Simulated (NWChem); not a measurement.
System: Al2N2H8; SMILES of its parts [AlH2][NH2].[NH2][AlH2]

The following NWChem deck was run.

```
start job
memory heap 200 mb stack 900 mb global 1100 mb
geometry units angstroms
  Al     1.398744    -0.054095    -0.086023
  Al    -1.401179     0.052022    -0.028306
  N      0.053152     1.373912     0.062821
  H      0.069568     2.165456    -0.580344
  H      0.088666     1.784891     1.000674
  H      2.243381    -0.060398     1.214729
  H      2.015350    -0.104411    -1.501288
  N     -0.049369    -1.370692     0.114773
  H     -0.092538    -2.185010    -0.498003
  H     -0.044611    -1.747387     1.067564
  H     -2.189684     0.106110     1.306138
  H     -2.077512     0.051494    -1.416932
end
basis spherical
  Al library 6-31g*
  N library 6-31g*
  H library 6-31g*
end
dft
  xc xpbe96 cpbe96
  iterations 150
end
driver
  maxiter 150
  trust 0.05
end
task dft optimize
```

Excerpt of the output:

```
             Northwest Computational Chemistry Package (NWChem) 7.3.0
             --------------------------------------------------------

 C2V symmetry detected

                             Geometry "geometry" -> ""
                             -------------------------

 Output coordinates in angstroms (scale by  1.889725989 to convert to a.u.)

  No.       Tag          Charge          X              Y              Z
 ---- ---------------- ---------- -------------- -------------- --------------
    1 Al                  13.0000     0.00000000    -1.40126378    -0.06446927
    2 Al                  13.0000     0.00000000     1.40126378    -0.06446927
    3 N                    7.0000     1.37350465     0.00000000     0.08154932
    4 H                    1.0000     2.17713172     0.00000000    -0.54666684
    5 H                    1.0000     1.76771214     0.00000000     1.02724113
    6 H                    1.0000     0.00000000    -2.21856606     1.25364417
    7 H                    1.0000     0.00000000    -2.04834943    -1.46696322
    8 N                    7.0000    -1.37350465     0.00000000     0.08154932
    9 H                    1.0000    -2.17713172     0.00000000    -0.54666684
   10 H                    1.0000    -1.76771214     0.00000000     1.02724113
   11 H                    1.0000     0.00000000     2.21856606     1.25364417
   12 H                    1.0000     0.00000000     2.04834943    -1.46696322

 Effective nuclear repulsion energy (a.u.)     219.3979771310

      Symmetry information
      --------------------

 Group name             C2v
 Group number             16
 Group order               4
 No. of unique centers     6

                                Z-matrix (autoz)
                                --------

 Units are Angstrom for bonds and degrees for angles

[...]

      ----------------------
      Optimization converged
      ----------------------

  Step       Energy      Delta E   Gmax     Grms     Xrms     Xmax
  ---- ---------------- -------- -------- -------- -------- --------
@   28    -598.82444211 -1.2D-06  0.00000  0.00000  0.00459  0.00814
                                     ok       ok

                                Z-matrix (autoz)
                                --------

 Units are Angstrom for bonds and degrees for angles

[...]
```

Level: PBE/6-31G* (spherical d).
